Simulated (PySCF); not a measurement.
**Steps of a relaxation of [Er(HCN)2]3+**

[Er(HCN)2]3+ (singlet in the valence; each metal's 4f electrons, 11 of them, lie in its core potential, out of spins and levels). PySCF 2.14.0, RKS r2SCAN, Er lcecp-1-SVP with ECP57, N def2-SVP, C def2-SVP, H def2-SVP; non-relativistic Hamiltonian with scalar-relativistic core potentials where named; density fitting; no spin-orbit coupling. Origin of the start: displaced along the imaginary mode. Columns: position (Å) and force (eV/Å). Energies are counted from the last step; some of the 21 steps are shown. Forces carry noise of the integration grid, about 0.01 to 0.03 eV/Å.

Run from Python with OMP_NUM_THREADS=2. Where DIIS fails, smearing, a level shift and second-order steps follow.
It took 2.9 min on 2 threads of Intel(R) Xeon(R) Platinum 8259CL CPU @ 2.50GHz (Skylake/Cascade Lake), with other jobs on the host, from the converged density of the start.

```xyz
7
step 0  E = 0.239 eV
Er    0.0226   -0.0481    0.0000     0.03   -0.06    0.00
N    -0.0560    0.1191    2.2827    -0.01    0.01    0.10
C    -0.0821    0.1744    3.4477    -0.01    0.02   -0.17
H    -0.1064    0.2262    4.5553     0.00    0.00   -0.05
N    -0.0560    0.1191   -2.2827    -0.01    0.01   -0.10
C    -0.0821    0.1744   -3.4477    -0.01    0.02    0.17
H    -0.1064    0.2262   -4.5553     0.00    0.00    0.05
```

```xyz
7
step 7  E = 0.101 eV
Er    0.3489   -0.7416    0.0000    -0.05    0.12    0.00
N    -0.0097    0.0207    2.1180     0.03   -0.08   -0.02
C    -0.1402    0.2980    3.2433    -0.01    0.02   -0.06
H    -0.2577    0.5478    4.3227     0.00    0.00   -0.21
N    -0.0097    0.0207   -2.1180     0.03   -0.08    0.02
C    -0.1402    0.2980   -3.2433    -0.01    0.02    0.06
H    -0.2577    0.5478   -4.3227     0.00    0.00    0.21
```

```xyz
7
step 13  E = 0.014 eV
Er    0.5867   -1.2470    0.0000     0.03   -0.05    0.00
N     0.0532   -0.1132    1.8438    -0.01    0.03    0.38
C    -0.1785    0.3795    2.8754     0.01   -0.02   -0.26
H    -0.4012    0.8528    3.8525    -0.01    0.02    0.01
N     0.0532   -0.1132   -1.8438    -0.01    0.03   -0.38
C    -0.1785    0.3795   -2.8754     0.01   -0.02    0.26
H    -0.4012    0.8528   -3.8525    -0.01    0.02   -0.01
```

Task: Where does the relaxation end?

Result: It converges at step 20 in C2v:
```xyz
7
step 20  E = 0
Er    0.6315   -1.3423    0.0000
N     0.0852   -0.1811    1.8354
C    -0.1878    0.3992    2.8073
H    -0.4464    0.9488    3.7350
N     0.0852   -0.1811   -1.8354
C    -0.1878    0.3992   -2.8073
H    -0.4464    0.9488   -3.7350
```

Task: How did the contacts change?

Result: 
```csv
contact,start (Å),end (Å)
Er1–N2 (HCN),2.290,2.240
Er1–N5 (HCN),2.290,2.240
```


No frequency check is given that shows the relaxed geometry to be a minimum. An lcecp potential fixes the number of 4f electrons, so in runs with it no electron can move into or out of that shell.
